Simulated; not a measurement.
The numbers below are computed, except where a source is named.
All-electron atom: Bk2+ in [Rn] 5f9.

Level of theory: scalar-relativistic Kohn-Sham, LDA (Slater exchange, Perdew-Zunger correlation), spin-polarised, spherical densities, finite nucleus; open shells are filled with parallel spins first (spin-orbit coupling, left out, can overturn this in heavy ions); Fermi nuclear charge, rms radius 5.82 fm (estimated from 0.836 A^(1/3) + 0.57 fm) (a radial shooting solver on a logarithmic mesh with Libxc functionals).

Energy parts (hartree):
| part | energy |
|---|---|
| total | -32032.0287 |
| kinetic | 38508.0624 |
| electron-nucleus | -81828.7188 |
| Hartree | 11792.9099 |
| exchange-correlation | -504.2822 |

Orbitals (lengths in bohr, moments of r in powers of bohr; r(max) is where P^2 peaks):
\begin{tabular}{lrrrr}
orbital & occ. & eigenvalue (hartree) & r(max) & <1/r> \\ \hline
1s down & 1 & -4850.049 & 0.007367 & 135.1 \\
1s up & 1 & -4850.049 & 0.007367 & 135.1 \\
2s up & 1 & -926.2281 & 0.04447 & 31.90 \\
2s down & 1 & -926.2268 & 0.04447 & 31.90 \\
2p up & 3 & -755.2021 & 0.03858 & 25.85 \\
2p down & 3 & -755.2009 & 0.03858 & 25.85 \\
3s up & 1 & -238.1661 & 0.1263 & 11.70 \\
3s down & 1 & -238.1449 & 0.1263 & 11.70 \\
3p up & 3 & -191.2687 & 0.1304 & 10.02 \\
3p down & 3 & -191.2465 & 0.1304 & 10.02 \\
3d up & 5 & -153.6925 & 0.1068 & 9.235 \\
3d down & 5 & -153.6745 & 0.1068 & 9.236 \\
4s up & 1 & -62.85062 & 0.2804 & 5.127 \\
4s down & 1 & -62.83495 & 0.2804 & 5.127 \\
4p up & 3 & -47.55590 & 0.3023 & 4.446 \\
4p down & 3 & -47.54137 & 0.3023 & 4.446 \\
4d up & 5 & -33.27103 & 0.3048 & 4.014 \\
4d down & 5 & -33.25505 & 0.3048 & 4.015 \\
4f up & 7 & -18.54203 & 0.2616 & 3.677 \\
4f down & 7 & -18.51975 & 0.2617 & 3.677 \\
5s up & 1 & -14.68511 & 0.5742 & 2.357 \\
5s down & 1 & -14.61768 & 0.5736 & 2.362 \\
5p up & 3 & -9.82248 & 0.6409 & 2.014 \\
5p down & 3 & -9.73889 & 0.6401 & 2.019 \\
5d up & 5 & -5.01836 & 0.7181 & 1.684 \\
5d down & 5 & -4.92178 & 0.7167 & 1.688 \\
6s up & 1 & -2.56326 & 1.210 & 0.9998 \\
6s down & 1 & -2.47585 & 1.213 & 0.9920 \\
6p up & 3 & -1.42723 & 1.465 & 0.7765 \\
6p down & 3 & -1.36349 & 1.477 & 0.7643 \\
5f up & 7 & -0.69380 & 0.8987 & 1.109 \\
5f down & 2 & -0.60252 & 0.8987 & 1.090 \\
7s up & 0 & -0.56801 & 2.948 & 0.3836 \\
7s down & 0 & -0.55280 & 2.993 & 0.3771 \\
6d up & 0 & -0.50251 & 2.155 & 0.4782 \\
6d down & 0 & -0.47611 & 2.217 & 0.4613 \\
7p up & 0 & -0.36233 & 3.857 & 0.2927 \\
7p down & 0 & -0.35367 & 3.932 & 0.2876 \\
6f up & 0 & -0.14320 & 6.194 & 0.1673 \\
6f down & 0 & -0.14155 & 6.352 & 0.1647 \\
\end{tabular}

The highest occupied level is 5f down at -16.395 eV. The spin density at the nucleus is -15.45 e/bohr^3 (1s 0.01, 2s -3.36, 3s -14.41, 4s 10.49, 5s -54.68, 6s 46.50). For comparison, the ionisation energy in NIST's Atomic Spectra Database is 21.6 eV (semi-empirical). In exact Kohn-Sham theory the highest level is minus the ionisation energy, but local and semilocal functionals leave it too shallow, through self-interaction and a potential that decays too fast; potentials with the right tail come closer.

The calculation behind this took 0.64 s of wall time on one thread of Intel Xeon Platinum 8259CL. The host was shared with other jobs.
